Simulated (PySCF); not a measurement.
Compound: Ag(dadH)Cl2, C2H4AgCl2N2 (doublet state).
Bonds: Ag1–N2, Ag1–N5, Ag1–Cl10, Ag1–Cl11, N2–C3, C3–C4, C4–N5. Hydrogens: H6 on N2; H7 on C3; H8 on C4; H9 on N5.

Method used: PBE0-D3(BJ)/def2-SVP geometry optimisation, gas phase, def2 core potentials past Kr (PySCF 2.14.0).

(1) What internal coordinates does the optimisation give?

Results:

(1) 
| bond | length (Å) |
| --- | --- |
| Ag1–N2, Ag1–N5 | 2.280 |
| Ag1–Cl10, Ag1–Cl11 | 2.348 |
| N2–C3, C4–N5 | 1.269 |
| N2–H6, N5–H9 | 1.021 |
| C3–C4 | 1.488 |
| C3–H7, C4–H8 | 1.100 |

Bonds in one row agree within 0.01 Å and their mean is given. A selection of angles:
| angle | degrees |
| --- | --- |
| N2–Ag1–N5 | 71.6 |
| N2–Ag1–Cl10 | 162.7 |
| N2–Ag1–Cl11 | 94.0 |
| Cl10–Ag1–Cl11 | 102.2 |
| Ag1–N2–C3 | 116.2 |
| Ag1–N2–H6 | 126.4 |
| C3–N2–H6 | 116.8 |
| N2–C3–C4 | 117.6 |
| N2–C3–H7 | 123.9 |
| C4–C3–H7 | 118.5 |

Dihedral angles: N5–Ag1–N2–C3 -3° (synperiplanar); N2–Ag1–N5–C4 -2° (synperiplanar); Ag1–N2–C3–C4 7° (synperiplanar); N2–C3–C4–N5 -10° (synperiplanar); C3–C4–N5–Ag1 7° (synperiplanar). The mirror-image conformer, all signs reversed, is as good.

Ag1 (silver bonded to 2 Cl and 2 N) has angles from 71.6° to 163.4°. C3 (carbon bonded to C, N and H) is planar (angles 123.9°, 118.5° and 117.6°, sum 360.0°, 0.00 Å off the plane of its three neighbours). N2 (nitrogen bonded to Ag, C and H) is planar (angles 126.4°, 116.8° and 116.2°, sum 359.4°, 0.06 Å off the plane of its three neighbours).

Point group: C2 (every atom within 0.08 Å of its image). Whether it is a minimum is left open (no frequencies). ⟨S²⟩ = 0.755 (exact for a doublet: 0.75).

Cost: the PBE0-D3(BJ)/def2-SVP geometry optimisation behind this (11 atoms in its input) took 3.7 min of wall time on one thread of AMD EPYC 9R14, with a peak memory of 0.67 GiB. The host was shared with other jobs, which can slow a run.
